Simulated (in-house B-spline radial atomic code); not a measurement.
Spin-orbit splittings of orbital energies (j = l + 1/2 less j = l - 1/2) and ratios of mean radii (lower j over upper j) along the 86-electron series, configuration [Xe] 4f14 5d10 5f6 6s2. Computed with a radial B-spline atomic code at the basis-set limit: Dirac-Hartree-Fock, average of the configuration, finite nuclei.

For ions that NIST doesn't list, the configuration is carried over from the isoelectronic series.

```
  ion    Z  splitting of 5f (eV)  radius ratio of 5f  splitting of 4d (eV)  radius ratio of 4d  splitting of 4f (eV)  radius ratio of 4f
Md15+  101                2.9781             0.98561                71.959             0.96526                19.848             0.98285
No16+  102                3.3289             0.98557                75.827             0.96466                21.045             0.98257
Lr17+  103                   3.7             0.98552                79.856             0.96405                22.295             0.98228
Rf18+  104                4.0922             0.98545                 84.05             0.96344                23.599             0.98198
Db19+  105                4.5061             0.98537                88.414             0.96281                24.958             0.98168
Sg20+  106                4.9423             0.98528                92.951             0.96218                26.374             0.98138
Bh21+  107                     ?                   ?                     ?                   ?                     ?                   ?
Hs22+  108                5.8846             0.98506                102.57             0.96089                29.385             0.98076
Mt23+  109                     ?                   ?                     ?                   ?                     ?                   ?
Ds24+  110                     ?                   ?                     ?                   ?                     ?                   ?
Rg25+  111                7.4833             0.98465                118.43              0.9589                34.369             0.97978
Cn26+  112                8.0683              0.9845                124.12             0.95822                36.161             0.97945
Fl28+  114                9.3212             0.98418                136.13             0.95683                 39.95             0.97877
Mc29+  115                9.9903             0.98401                142.46             0.95613                41.951             0.97842
Lv30+  116                10.689             0.98384                149.02             0.95542                44.025             0.97807
Ts31+  117                11.418             0.98365                155.81             0.95469                46.173             0.97772
Og32+  118                12.178             0.98347                162.84             0.95397                48.398             0.97736
```

(1) Fill in the row of Bh21+.

(2) Fill in the row of Mt23+.

(3) Fill in the row of Ds24+.

(4) With what power of Z does the column «splitting of 4d (eV)» change over this range?

## Answers

(1) splitting of 5f (eV): 5.4016; radius ratio of 5f: 0.98517; splitting of 4d (eV): 97.668; radius ratio of 4d: 0.96154; splitting of 4f (eV): 27.85; radius ratio of 4f: 0.98107.

(2) splitting of 5f (eV): 6.3921; radius ratio of 5f: 0.98493; splitting of 4d (eV): 107.66; radius ratio of 4d: 0.96023; splitting of 4f (eV): 30.983; radius ratio of 4f: 0.98044.

(3) splitting of 5f (eV): 6.9248; radius ratio of 5f: 0.9848; splitting of 4d (eV): 112.94; radius ratio of 4d: 0.95957; splitting of 4f (eV): 32.643; radius ratio of 4f: 0.98011.

(4) A fit of the logarithm of its size against log Z from Z = 101 to 118 has slope 5.25. An unscreened hydrogenic electron would give 4 at low Z; screening makes the apparent power larger near the neutral end, and relativity raises it again at high Z.

Run times: 17 timed runs behind this took 0.91 to 1.7 s of wall time each (median 1.3 s), on one thread (processor not recorded).
